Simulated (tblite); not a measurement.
Compound: C₆H₇OP.
Geometry (GFN2-xTB, Å), atoms numbered from 1 in this order:
```
atom  x, y, z in Å
O1     3.700    0.486    1.290
C2     3.050   -0.195    0.607
P3     2.315   -1.273   -0.394
C4     0.638   -0.595   -0.270
C5    -0.418   -1.122   -0.886
C6    -1.675   -0.374   -0.571
C7    -1.176    0.905    0.124
C8     0.264    0.599    0.568
H9    -0.413   -1.992   -1.519
H10   -2.304   -0.972    0.094
H11   -2.256   -0.157   -1.468
H12   -1.809    1.188    0.962
H13   -1.170    1.730   -0.589
H14    0.314    0.336    1.628
H15    0.935    1.444    0.403
```

Computed with GFN2-xTB (tblite): harmonic, unscaled wavenumbers at the GFN2-xTB geometry, gas phase. The method is semi-empirical: single wavenumbers can be off by several per cent or more. One conformer, not necessarily the lowest.

Harmonic wavenumbers (cm⁻¹): 36.6, 85.1, 101.0, 193.4, 225.7, 331.3, 396.9, 408.3, 494.9, 638.7, 772.1, 805.2, 837.2, 849.3, 902.6, 972.1, 1007.8, 1037.8, 1077.4, 1103.1, 1113.0, 1187.8, 1190.3, 1221.7, 1280.1, 1291.9, 1318.5, 1464.1, 1472.1, 1493.9, 1644.5, 2055.0, 2940.0, 2943.5, 2978.9, 2985.2, 2998.5, 3018.5, 3120.6.

A = 3827, B = 1106, C = 874.3 MHz; mass 126.023 u (most abundant isotopes); point group C1, symmetry number 1.

Zero-point energy?

Half the sum of the wavenumbers: 24997 cm⁻¹ = 299.03 kJ/mol.

Entropy at 400 K, 1 bar (ideal gas, RRHO, classical rotation)?

Translation 175.28, rotation 124.39, vibration 127.13: S = 426.8 J/(mol K).

And Cp and H(400 K) − H(0)?

Cp = 161.22 J/(mol K), of which vibrations give 127.96 (their classical limit is 39 R = 324.3); H(400 K) − H(0) = 38.99 kJ/mol without the zero-point energy, 25.68 from vibrations.

How do the functions run with temperature in this model?

| T (K) | S (J/(mol K)) | Cp (J/(mol K)) | H − H(0) (kJ/mol) | G − H(0) (kJ/mol) | ln q(vib) |
| --- | --- | --- | --- | --- | --- |
| 150 | 314.8 | 81.9 | 8.82 | -38.40 | 2.67 |
| 250 | 363.4 | 111.9 | 18.47 | -72.39 | 4.66 |
| 298.15 | 384.5 | 127.9 | 24.24 | -90.40 | 5.60 |
| 600 | 502.6 | 213.0 | 76.74 | -224.84 | 11.41 |
| 900 | 599.1 | 261.8 | 148.61 | -390.58 | 16.91 |

q(vib) and H(0) count from the zero-point level.

Which modes carry the vibrational entropy at 400 K?

36.6 cm⁻¹: 25.18; 85.1 cm⁻¹: 18.19; 101.0 cm⁻¹: 16.78; 193.4 cm⁻¹: 11.50; 225.7 cm⁻¹: 10.27; 331.3 cm⁻¹: 7.33 J/(mol K); the other 33 give 37.88 together.

Blend soft modes into free rotors: weight 1/[1 + (100 cm⁻¹/ν̃)⁴] for the oscillator and the rest for a rotor with moment μB/(μ + B), μ = h/(8π²ν), B = 10⁻⁴⁴ kg m². What vibrational entropy results?

114.72 J/(mol K) in place of 127.13, which changes −T·S at 400 K by +4.96 kJ/mol.

Hindered rotation and anharmonicity are outside this model. Other conformers, if any are populated, would add a mixing term that is left out. The structure is chiral; the term R ln 2 for an equal mix with its mirror image is left out.
